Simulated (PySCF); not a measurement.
CF2I, doublet, at a GFN2-xTB geometry (all electrons, no relativity).

Input for PySCF:
```python
from pyscf import gto, scf

mol = gto.M(
    atom='''
F    -1.94047091   -1.04246775   -0.07111409
C    -1.27115926    0.02973402    0.32225778
F    -1.89743270    1.11662875   -0.10056321
I     0.79562430   -0.01595949   -0.00732926
''',
    basis='sto-3g',
    spin=1,
    verbose=4,
)

mf = scf.UHF(mol)
mf.kernel()
```

Problem. Predict the Mulliken (on the basis functions themselves) charges in atom order from PySCF with HF/STO-3G.

Solution. F1 -0.12, C2 0.20, F3 -0.12, I4 0.05

Problem. Give the total energy at the level HF/STO-3G.

Solution. -7084.1289 Eh

Problem. Estimate the dipole moment that HF/STO-3G returns for this input.

Solution. 0.52 D

Problem. What is the computed HOMO energy (HF/STO-3G)?

Solution. -7.35 eV

Problem. Predict the number of basis functions from HF/STO-3G.

Solution. 42

These values belong to the state on which the SCF converged, which isn't shown to be the lowest.
